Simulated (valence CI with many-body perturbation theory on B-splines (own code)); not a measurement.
# Hs XCVI in brief

Computed by configuration interaction combined with many-body perturbation theory (CI+MBPT): three valence electrons over a frozen Dirac-Fock core [Ne], a basis of 11 s, 11 p, 10 d, 8 f, 5 g, 2 h functions for each j, with the one-electron correlation potential Σ1 (screened to all orders), the two-electron term Σ2, the three-electron term Σ3, Breit, model QED; selected single and double excitations, second order for the rest, scaled by the run's own slope (own B-spline code, finite nucleus).

No measured spectrum was set against this ion. As an estimate, large intervals hold to a few tenths of a per cent, small ones and those within an open d or f shell to about a per cent.

Levels are named by their leading jj configuration (3d3/2^4 stands for four electrons in 3d with j = 3/2), which in mixed levels can hold well under half, so a name can repeat and another be missing.

Rates and lifetimes use the calculated energies. Strong lines usually hold to 10 to 20 %, long lifetimes can be off by a factor of two.

Q: What is the ground level?

A: (3s^2 3p1/2) J=1/2, composition 100 % 3s2.3p 2P°, g = 0.617.

Q: Name the longest-lived excited levels whose lifetime is computed, and their main decay.

A: (3s 3p1/2 3p3/2) J=5/2 at 2756 eV lives 19.8 ps, mostly by E1 to (3s^2 3p3/2) J=3/2; (3s 3p3/2 3d5/2) J=9/2 at 5992 eV lives 13.9 ps, mostly by M1 to (3s 3p1/2 3d5/2) J=7/2.

Q: What is the ionisation energy?

A: 17711 eV; NIST lists 17700 ± 400 eV (theoretical).

Q: How well does LS coupling describe the low levels?

A: Among the lowest 20 levels the leading LS term, summed over configurations, holds 60 % on average. For single configurations the figures are 56 % in LS and 92 % in jj coupling. Terms mix most in the J = 5/2 level at 3936 eV, where the leading one holds 37 %.

Q: Where does the other parity begin?

A: At (3s 3p1/2^2) J=1/2, 317 eV.

Q: Among levels below 10072 eV, which E1 lines absorb most strongly from the ground level?

A: to (3s^2 3d3/2) J=3/2 at 0.4340 nm, f = 1.06; to (3s 3p1/2 3p3/2) J=1/2 at 0.4420 nm, f = 0.374; to (3s 3p1/2 4p1/2) J=3/2 at 0.1447 nm, f = 0.188.

Timing: the run behind this needed 89 s of wall time on one thread of Arm Neoverse V1. The host was shared with other jobs.
